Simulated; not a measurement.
Values are calculated unless marked as measured or tabulated.
Exchange energies: the exact (Fock) value of the Kohn-Sham orbitals and density-functional approximations, as 100 (|E| - |E exact|)/|E exact|, negative where the magnitude is too small. Species: Mn [Ar] 3d5 4s2; In3+ [Kr] 4d10; Lr2+ [Rn] 5f14 7s1. Code: a radial shooting solver on a logarithmic mesh with Libxc functionals. Model: non-relativistic Kohn-Sham, r2SCAN, spin-polarised, spherical densities, point nucleus; meta-GGA in the generalised Kohn-Sham scheme. Every spin shell is full or empty, so the densities are truly spherical. Functionals are evaluated on that one density, not self-consistently.

\begin{tabular}{lrrr}
functional & Mn & In3+ & Lr2+ \\ \hline
exact (hartree) & -50.9188 & -153.222 & -519.571 \\
LDA & -6.45 & -4.96 & -3.37 \\
PBE & -0.28 & -0.48 & -0.31 \\
PBEsol & -2.79 & -2.34 & -1.60 \\
PW91 & +0.15 & -0.07 & +0.06 \\
AM05 & -5.78 & -4.60 & -3.21 \\
SOGGA & -2.81 & -2.35 & -1.61 \\
B86b & +0.27 & -0.06 & 0.00 \\
G96 & +0.38 & +0.30 & +0.50 \\
APBE & +0.70 & +0.26 & +0.21 \\
TPSS & +0.24 & -0.32 & -0.47 \\
revTPSS & -0.50 & -0.95 & -0.86 \\
MS2 & -0.03 & -0.62 & -0.66 \\
Tao-Mo & -0.26 & -0.84 & -0.81 \\
TASK & -2.74 & -2.24 & -1.63 \\
MVS & +0.03 & +0.07 & +0.05 \\
\end{tabular}

Timing: 3 timed runs behind this took 0.42 to 0.83 s of wall time each, on one thread (processor not recorded).
